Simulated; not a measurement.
Reactions of `N[Si](F)(F)Br`.

Isolated molecules relaxed with PBE0-D4/def2-TZVP; ΔE leaves out vibrations. CCSD(T)/CBS is the MP2 limit (def2-TZVPP, def2-QZVPP) plus CCSD(T) − MP2 in def2-TZVPP, frozen cores. This one scheme is used for every species. def2 core potentials past Kr. For Br, Sn, V outer-core shells are correlated without core-valence functions, which leaves a few kJ/mol of doubt a bond. Scalar relativity is left out up to krypton. Each species was taken in one conformer, which may not be the lowest.

Q: Order these by ΔE at CCSD(T)/CBS, lowest first. (Best estimate.)
A. `N[Si](F)(F)Br` + `N[SiH2][SiH2]F` → `N[SiH](F)Br` + `N[SiH](F)[SiH2]F`
B. `N[Si](F)(F)Br` → `FBr` + `N[Si]F`
C. `N[Si](F)(F)Br` → F₂ + `N[Si]Br`
D. `N[Si](F)(F)Br` + H₂ → `F[SiH](F)Br` + NH₃
E. `N[Si](F)(F)Br` + HBr → `F[Si](F)(Br)Br` + NH₃
F. `N[Si](F)(F)Br` + `[NH]=[V]([F])([Cl])[Cl]` → `F[Si](F)(F)Br` + `[NH]=[V]([NH2])([Cl])[Cl]`
G. `N[Si](F)(F)Br` + `C[NH][SnH]([F])[Cl]` → `CN[Si](N)(F)F` + `[F][SnH]([Cl])[Br]`

A: G (-78.9 kJ/mol), F (-40.6 kJ/mol), E (-14.0 kJ/mol), A (-2.7 kJ/mol), D (+52.4 kJ/mol), B (+632.2 kJ/mol), C (+968.6 kJ/mol).

Largest T1 diagnostic: 0.031, for `[NH]=[V]([F])([Cl])[Cl]`, so its coupled-cluster energy is less sure.

Wall-clock times of runs on species here: CCSD(T)/def2-TZVPP single point (19 runs), 0.1 s to 9.3 min each. They ran on 2 to 4 threads of various AMD EPYC, Arm Neoverse and Intel Xeon processors (where recorded), plus one NVIDIA H100 GPU for one of the runs. Some shared hosts and GPUs; development build.
